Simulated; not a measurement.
Correlation energies from several functionals, in hartree. Species: Ca13+ [He] 2s2 2p3; Kr3+ [Ar] 3d10 4s2 4p3; Pb41+ [Kr] 4d5; Ac24+ [Kr] 4d10 4f14 5s2 5p3. Calculated with a radial shooting solver on a logarithmic mesh with Libxc functionals: non-relativistic Kohn-Sham, exchange-only PBE, spin-polarised, spherical densities, point nucleus. Every spin shell is full or empty, so the densities are truly spherical. Functionals are evaluated on that one density, not self-consistently.

functional,Ca13+,Kr3+,Pb41+,Ac24+
PW92,-0.65623,-3.0846,-4.9979,-7.6404
VWN5,-0.65940,-3.0994,-5.0156,-7.6694
Chachiyo,-0.63640,-3.0391,-4.9509,-7.5737
PBEsol,-0.26793,-1.8643,-2.8167,-4.7898
LYP,-0.26471,-1.6220,-2.3005,-3.7403
P86,-0.29905,-1.8540,-3.0215,-4.8778
OP (B88),-0.27047,-1.5611,-2.2731,-3.6791
TPSS,-0.22375,-1.6310,-2.4694,-4.2616
revTPSS,-0.22900,-1.6539,-2.4856,-4.2859
r2SCAN,-0.22662,-1.6463,-2.4828,-4.3064
B95,-0.30691,-1.9786,-3.4480,-5.5731
Tao-Mo,-0.19167,-1.5567,-2.3921,-4.1760

Cost: 4 timed runs behind this needed 0.13 to 0.34 s of wall time each, on one thread (processor not recorded).
